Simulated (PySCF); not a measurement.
From one molecule to another.

First species: C4H11O2P.
Atom-mapped SMILES: `[CH3:1][CH:2]([CH3:3])[P@@:4]([CH3:5])(=[O:6])[OH:7]` (hydrogens: H8, H9, H10 on C1; H11 on C2; H12, H13, H14 on C3; H15, H16, H17 on C5; H18 on O7)

Cartesian coordinates in Å at the GFN2-xTB level; atoms count from 1:
```xyz
18
C4H11O2P angstrom
C     -1.283   -1.174   -0.228
C     -0.749   -0.030    0.618
C     -1.373    1.310    0.261
P      1.088    0.117    0.503
C      1.572    0.201   -1.262
O      1.673    1.159    1.357
O      1.610   -1.352    0.944
H     -1.191   -0.943   -1.287
H     -0.730   -2.087   -0.020
H     -2.336   -1.347   -0.009
H     -0.932   -0.239    1.679
H     -2.438    1.311    0.489
H     -0.890    2.102    0.829
H     -1.248    1.521   -0.800
H      1.288   -0.703   -1.789
H      2.653    0.321   -1.288
H      1.111    1.070   -1.723
H      2.167   -1.232    1.716
```

Second species: 1,2,5-thiadiazole, C2H2N2S.
SMILES with atom numbers: `[cH:1]1[cH:2][n:3][s:4][n:5]1` (hydrogens: H6 on C1; H7 on C2)

Structure used (GFN2-xTB), in Å, numbered top down from 1:
```xyz
7
C2H2N2S angstrom
C     -0.3907    0.7227    0.0583
C     -0.4623   -0.6803   -0.0310
N      0.7206   -1.2448   -0.1130
S      1.8557   -0.0890   -0.0800
N      0.8437    1.1705    0.0407
H     -1.2127    1.4097    0.1345
H     -1.3509   -1.2839   -0.0366
```

Levels: wB97X-D/def2-SVPD for dipole moment, HOMO energy, LUMO energy, HOMO–LUMO gap, static isotropic polarisability and electronic spatial extent ⟨r²⟩ about the centre of nuclear charge; TDDFT wB97X-D/def2-SVPD for lowest singlet excitation; TDA wB97X-D/def2-SVPD for lowest triplet excitation (Tamm–Dancoff); GFN2-xTB for rotational constant A and rotational constant C. Geometries: GFN2-xTB. Each structure is a single optimised conformer of the isolated species, non-relativistic unless stated. Electronic properties by PySCF.

The conformers computed, where there is a choice (atom-mapped SMILES and torsion angles):
- `[CH3:1][CH:2]([CH3:3])[P@@:4]([CH3:5])(=[O:6])[OH:7]`: C1–C2–P4–C5 53°, H–O7–P4–C2 -120°

Values for the first species:

| Item | Value |
| --- | --- |
| Dipole moment | 2.98 D |
| HOMO energy | -9.57 eV |
| LUMO energy | 2.04 eV |
| HOMO–LUMO gap | 11.61 eV |
| Lowest singlet excitation | 7.68 eV |
| Lowest triplet excitation (Tamm–Dancoff) | 7.54 eV |
| Static isotropic polarisability | 77.3 au |
| Electronic spatial extent ⟨r²⟩ about the centre of nuclear charge | 940 bohr² |
| Rotational constant A | 2.766 GHz |
| Rotational constant C | 1.603 GHz |

**Question.** Estimate the same properties for the second species, and the change in each.

**Answer.** 
| property | first | second | second less first |
| --- | --- | --- | --- |
| dipole moment | 2.98 D | 1.56 D | -1.42 D |
| HOMO energy | -9.57 eV | -9.92 eV | -0.35 eV |
| LUMO energy | 2.04 eV | 0.07 eV | -1.97 eV |
| HOMO–LUMO gap | 11.61 eV | 9.99 eV | -1.62 eV |
| lowest singlet excitation | 7.68 eV | 5.10 eV | -2.58 eV |
| lowest triplet excitation (Tamm–Dancoff) | 7.54 eV | 4.12 eV | -3.42 eV |
| static isotropic polarisability | 77.3 au | 50.6 au | -26.7 au |
| electronic spatial extent ⟨r²⟩ about the centre of nuclear charge | 940 bohr² | 345 bohr² | -595 bohr² |
| rotational constant A | 2.766 GHz | 8.915 GHz | +6.149 GHz |
| rotational constant C | 1.603 GHz | 3.676 GHz | +2.073 GHz |

On the first: The polarisability is 11.46 Å³ as a volume (1 au = 0.148185 Å³), or 1.17 au for each of the 66 electrons. The 8 singlets span 7.68 to 8.94 eV, and their oscillator strengths add up to 0.26.

On the second: The principal polarisabilities are 34.1, 51.8 and 65.8 au; their mean is the isotropic value. The vertical singlet–triplet gap S1 − T1 is 0.98 eV (TDDFT singlet less Tamm–Dancoff triplet; S1: HOMO−1→LUMO, weight 0.99; T1: HOMO→LUMO, weight 0.99).

Cost: of two timed runs behind this (TDDFT wB97X-D/def2-SVPD; inputs of 7 to 18 atoms), the shorter took 8.8 s of wall time and the longer 67 s, on one thread (processor not recorded).
